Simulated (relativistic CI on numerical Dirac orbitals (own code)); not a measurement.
**Electric-dipole transitions in Mc3+**

Calculated at this level of theory: Dirac-Coulomb-Breit CI, KLI orbitals optimised for each configuration, a model potential for QED, valence Slater integrals scaled by 0.85, P86 correlation energy added to each configuration (own radial code, finite nucleus).

CI space (outside the closed core [Rn] 5f14): 6d¹⁰7s², 6d¹⁰7s7p, 6d¹⁰7s7d, 6d⁹7s²7p, 6d¹⁰7s7f, 6d⁹7s²6f, 6d¹⁰7s8s, 6d¹⁰7s8p, 6d¹⁰7s6f, 6d⁹7s²8s, 6d¹⁰7p7d, 6d¹⁰7s9s, 6d⁹7s²7d, 6d⁹7s²8p, 6d¹⁰7s8d, 6d¹⁰7s9p, 6d¹⁰7s5g, 6d¹⁰7s10s, 6d⁹7s²9s, 6d¹⁰7s9d, 6d¹⁰7s8f, 6d⁹7s²8d, 6d⁹7s²9p, 6d¹⁰7p², 6d⁹7p³, 6d⁹6f7p², 6d¹⁰7d², 6d⁹7p7d², 6d⁹6f7d², 6d¹⁰6f², 6d⁹6f²7p, 6d⁹6f³, 6d¹⁰7f², 6d⁹7p7f², 6d⁹6f7f², 6d¹⁰6f7p, 6d¹⁰7p7f, 6d⁹7p²7f, 6d⁹6f7p7f. Double excitations out of closed p, d and f shells are left out; levels of such configurations are missing from the list, as are those of other unlisted configurations, and high levels can miss mixing partners. These lack a partner that the ground configuration has and come out too high: 6d⁹7s²8s, 6d⁹7s²7d, 6d⁹7s²8p, 6d⁹7s²9s, 6d⁹7s²8d.

| λ vac (nm) | Lower | Upper | A (s⁻¹) | E lower (cm⁻¹) | E upper (cm⁻¹) |
| --- | --- | --- | --- | --- | --- |
| 28.016 | 6d¹⁰7s² ¹S0 [1] | 6d⁹7s²6f ¹P°1 [142] | 1.93e+11 | 0 | 356936 |
| 28.570 | 6d¹⁰7s² ¹S0 [1] | 6d⁹7s²9p ¹P°1 [136] | 3.99e+10 | 0 | 350015 |
| 32.424 | 6d¹⁰7s² ¹S0 [1] | 6d⁹7s²6f ³D°1 [78] | 2.86e+10 | 0 | 308412 |
| 44.342 | 6d⁹7s²7p ³F°3 [5] | 6d⁹7s²8d ³G4 [121] | 3.62e+09 | 112214 | 337735 |
| 53.972 | 6d¹⁰7s² ¹S0 [1] | 6d⁹7s²7p ¹P°1 [13] | 1.45e+10 | 0 | 185281 |
| 57.363 | 6d¹⁰7s7p ³P°1 [3] | 6d¹⁰7p² ¹D2 [29] | 7.05e+09 | 80678 | 255007 |
| 57.506 | 6d¹⁰7s7p ³P°0 [2] | 6d¹⁰7p² ³P1 [25] | 4.67e+09 | 73376 | 247271 |
| 57.527 | 6d¹⁰7s7p ³P°2 [6] | 6d¹⁰7p² ³P2 [87] | 4.05e+09 | 143084 | 316915 |
| 59.664 | 6d⁹7s²7p ³P°2 [4] | 6d⁹7s²7d ³F3 [40] | 3.55e+09 | 108410 | 276014 |
| 59.971 | 6d¹⁰7s7p ¹P°1 [8] | 6d¹⁰7p² ³P2 [87] | 4.59e+09 | 150168 | 316915 |
| 60.113 | 6d⁹7s²7p ³P°2 [4] | 6d⁹7s²7d ³D2 [39] | 6.51e+09 | 108410 | 274764 |
| 60.838 | 6d⁹7s²7p ³F°2 [7] | 6d⁹7s²7d ³G3 [79] | 7.94e+09 | 146676 | 311048 |
| 61.050 | 6d⁹7s²7p ³F°3 [5] | 6d⁹7s²7d ³F3 [40] | 4.73e+09 | 112214 | 276014 |
| 61.287 | 6d⁹7s²7p ³P°2 [4] | 6d⁹7s²7d ³S1 [37] | 9.20e+09 | 108410 | 271576 |
| 61.800 | 6d¹⁰7s7p ³P°0 [2] | 6d¹⁰7s7d ³D1 [22] | 6.82e+09 | 73376 | 235187 |
| 61.888 | 6d⁹7s²7p ³F°3 [5] | 6d⁹7s²7d ³G4 [38] | 9.01e+09 | 112214 | 273797 |
| 62.785 | 6d¹⁰7s² ¹S0 [1] | 6d⁹7s²7p ³D°1 [9] | 7.95e+09 | 0 | 159274 |
| 64.126 | 6d¹⁰7s7p ³P°1 [3] | 6d¹⁰7s7d ³D2 [23] | 6.85e+09 | 80678 | 236622 |
| 91.355 | 6d¹⁰7s7p ³P°1 [3] | 6d¹⁰7p² ³P0 [14] | 6.09e+09 | 80678 | 190142 |
| 95.384 | 6d¹⁰7s7p ¹P°1 [8] | 6d¹⁰7p² ¹D2 [29] | 2.51e+09 | 150168 | 255007 |
| 97.823 | 6d⁹7s²7p ³F°4 [10] | 6d⁹7s²7d ³F4 [45] | 1.47e+09 | 178204 | 280429 |
| 100.57 | 6d⁹7s²7p ³F°4 [10] | 6d⁹7s²7d ³G5 [42] | 5.40e+09 | 178204 | 277637 |
| 101.86 | 6d⁹7s²7p ¹D°2 [11] | 6d⁹7s²7d ³D3 [44] | 2.72e+09 | 181682 | 279857 |
| 101.97 | 6d⁹7s²7p ¹D°2 [11] | 6d⁹7s²7d ¹D2 [43] | 3.01e+09 | 181682 | 279754 |
| 102.07 | 6d⁹7s²7p ³F°3 [16] | 6d⁹7s²7d ³G4 [85] | 4.60e+09 | 217487 | 315456 |
| 102.99 | 6d⁹7s²7p ³D°2 [19] | 6d¹⁰7s5g ³G3 [90] | 1.79e+09 | 220796 | 317895 |
| 103.34 | 6d⁹7s²7p ³D°2 [19] | 6d¹⁰7s5g ³G3 [88] | 2.05e+09 | 220796 | 317563 |
| 103.98 | 6d¹⁰7s7p ³P°2 [6] | 6d¹⁰7s7d ³D3 [24] | 3.95e+09 | 143084 | 239253 |
| 104.16 | 6d⁹7s²7p ³D°3 [12] | 6d⁹7s²7d ³F4 [45] | 3.59e+09 | 184423 | 280429 |
| 104.78 | 6d⁹7s²7p ³D°3 [12] | 6d⁹7s²7d ³D3 [44] | 2.21e+09 | 184423 | 279857 |
| 108.70 | 6d⁹7s²7p ¹P°1 [13] | 6d⁹7s²7d ¹P1 [41] | 3.76e+09 | 185281 | 277281 |
| 115.15 | 6d¹⁰7p² ³P1 [25] | 6d¹⁰7p7d ³P°2 [114] | 2.74e+09 | 247271 | 334116 |
| 122.68 | 6d⁹7s²7p ³F°4 [10] | 6d⁹7s²8s ³D3 [33] | 2.15e+09 | 178204 | 259713 |
| 124.51 | 6d¹⁰7p² ¹D2 [29] | 6d¹⁰7p7d ³F°3 [118] | 2.26e+09 | 255007 | 335322 |
| 124.99 | 6d⁹7s²7p ³F°3 [16] | 6d⁹7s²8s ³D2 [60] | 2.16e+09 | 217487 | 297496 |
| 126.84 | 6d⁹7s²7p ¹D°2 [11] | 6d⁹7s²8s ¹D2 [34] | 1.13e+09 | 181682 | 260522 |
| 128.73 | 6d¹⁰7s7p ³P°2 [6] | 6d¹⁰7s8s ³S1 [18] | 1.76e+09 | 143084 | 220764 |
| 158.84 | 6d¹⁰7s6f ³F°4 [28] | 6d¹⁰7s5g ³G5 [92] | 1.68e+09 | 254976 | 317932 |
| 159.47 | 6d¹⁰7s6f ³F°3 [30] | 6d¹⁰7s5g ³G4 [93] | 1.14e+09 | 255274 | 317981 |
| 171.34 | 6d¹⁰7s6f ¹F°3 [32] | 6d¹⁰7s5g ¹G4 [91] | 1.19e+09 | 259552 | 317915 |
| 221.78 | 6d⁹7s²8s ³D3 [33] | 6d⁹7s²8p ³F°4 [75] | 7.83e+08 | 259713 | 304803 |
| 222.78 | 6d¹⁰7s8s ³S1 [18] | 6d¹⁰7s8p ³P°2 [35] | 8.20e+08 | 220764 | 265650 |
| 287.82 | 6d¹⁰7s8p ³P°2 [35] | 6d¹⁰7s8d ³D3 [66] | 6.66e+08 | 265650 | 300394 |
| 288.96 | 6d⁹7s²8p ³F°4 [75] | 6d⁹7s²8d ³G5 [125] | 5.61e+08 | 304803 | 339410 |
| 300.85 | 6d¹⁰7s8p ¹P°1 [36] | 6d¹⁰7s8d ¹D2 [67] | 5.19e+08 | 267597 | 300836 |

Terms are leading LS components. Brackets give the number of a level in order of energy, since labels repeat. The list gives strong lines, with weight on those to low levels, without lines whose two gauges differ by over a factor of 2.5, among the lowest 155 of 6185 levels, so that lines to higher ones, which can be the strongest, are missing, and without lines across small gaps between configurations, and without 42 lines that miss the measured interval by over 3.5 %, start from a term whose rates miss tabulated ones by over 60 %, have gauges far apart or, lacking measured levels, span too small a gap for the errors found; lines with a level outside our table were not tested and can miss by more. Levels whose partners in the same complex of configurations lie outside the list can be far off, and so can their lines. Rates are taken at the computed energies, electric ones in the length gauge.

Correlation outside the listed configurations is missing or only estimated: errors of thousands of cm⁻¹ between configurations and terms are usual at this charge. Rates and lifetimes follow the computed energies and can be off by large factors. The fine structure of a lone outer electron comes out too small, for d and f at times inverted, and misplaced configurations move strength between like terms.

LS names give the leading component of a level, which can be under half, so a name can repeat, a term be missing and a line seem to break the LS rules.

Run time: the calculation behind this took 13 s of wall time on one thread of Arm Neoverse V1. The host was shared with other jobs, which can slow a run.
